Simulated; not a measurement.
Reaction (hydrogenolysis of the Si–Se bond): `C[SiH](N)[SeH]` + H₂ → `C[SiH2]N` + H₂Se

Gas-phase electronic energies from the program, PBE0-D4/def2-TZVP geometries. CCSD(T)/CBS is the MP2 limit (def2-TZVPP, def2-QZVPP) plus CCSD(T) − MP2 in def2-TZVPP, frozen cores. This one scheme is used for every species. Functionals use def2-TZVPP. B3LYP here is the variant with VWN-RPA as its local correlation; programs differ in this. For Se outer-core shells are correlated without core-valence functions, which leaves a few kJ/mol of doubt a bond. Scalar relativity is left out up to krypton. Each species was taken in one conformer, which may not be the lowest.

CCSD(T)/CBS gives +57.2 kJ/mol.

Problem. Another level gave +58.9 kJ/mol. Which?
A. ωB97X-V/def2-TZVPP
B. B3LYP/def2-TZVPP
C. HF/def2-TZVPP
D. r2SCAN-D4/def2-TZVPP

Solution. D. r2SCAN-D4 58.9, ωB97X-V 50.5, HF/def2-TZVPP 29.7, B3LYP 40.0 kJ/mol.

Largest T1 diagnostic among the species: 0.009.

In def2-TZVPP, CCSD(T) changes the Hartree–Fock value by +20.8 kJ/mol (the triples alone add +5.0 kJ/mol) and MP2 changes it by +31.9 kJ/mol. The D4 term adds +13.1 kJ/mol with B3LYP and +7.1 kJ/mol with PBE0; it sums over pairs of atoms, weighted by their polarisabilities, and B3LYP, whose exchange is more repulsive, gets the larger term.

CCSD(T)/CBS has its own doubt, a few kJ/mol and more with outer-core shells, so smaller differences from it don't rank the levels.

Wall times of runs on species here (2 to 11 atoms): PBE0-D4/def2-TZVPP single point (4 runs), 0.05 to 3.1 s each; CCSD(T)/def2-TZVPP single point (4 runs), 0.1 s to 2.7 min each. They ran on 2 to 4 threads of AMD EPYC 7R13 or Arm Neoverse V2 (where recorded). Some hosts were shared, so the times are rough. The program was a development build.
